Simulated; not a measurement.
Ideal-gas functions of CH₂NOSb (`O=[C]1[NH][SbH]1`) at 600 K and 1 bar, from a frequency run at PBE0-D4/def2-TZVP.

Molar mass 165.79 g/mol, point group C1 (symmetry number 1), electronic degeneracy 1, moments of inertia 32.558, 215.908, 242.447 u Å². Harmonic wavenumbers (cm⁻¹, unscaled): 198, 272, 421, 515, 597, 617, 674, 1074, 1179, 1918, 1996, 3522.

Use S(trans) = R[1.5 ln M + 2.5 ln T − 1.1517]; rotational temperatures θ = 24.2544 K / I; S(rot) = R[ln(√π/σ · √(T³/θAθBθC)) + 1.5]; for each mode x = 1.438777 ν̃/T, S = R[x/(eˣ − 1) − ln(1 − e⁻ˣ)] and H = RT x/(eˣ − 1); 1 cm⁻¹ = 0.0119627 kJ/mol; R = 8.31446 J/(mol·K).

**Question.** By hand: the entropy, in J/(mol·K).

**Answer.** Translation 187.1. Rotation: θ = 0.745, 0.1123, 0.1 K, giving 116.9. Vibration, mode by mode: 14.59, 12.01, 8.58, 7.07, 6.01, 5.78, 5.17, 2.42, 1.99, 0.47, 0.40, 0.02, in all 64.5. Electronic 0.0. Sum 368.5 J/(mol·K).

**Question.** By hand: H − E and G − E in kJ/mol, counted from the electronic energy.

**Answer.** Zero-point energy ½ × 12983 × 0.0119627 = 77.7; thermal vibration 21.7; translation, rotation and pV give 4 RT = 20.0. H − E = 119.4 kJ/mol, and G − E = 119.4 − 600 × 368.5/1000 = -101.7 kJ/mol.

Vibration gives 18 % of the entropy. The sum counts one conformer and one mirror image; others add a mixing term.

Wall times of runs on this molecule (6 atoms): PBE0-D4/def2-TZVP relaxation, 43 s; PBE0-D4/def2-TZVP vibrational analysis, 89 s. They ran on 2 threads of Arm Neoverse V1. The hosts were shared, so the times are rough. The program was a development build.
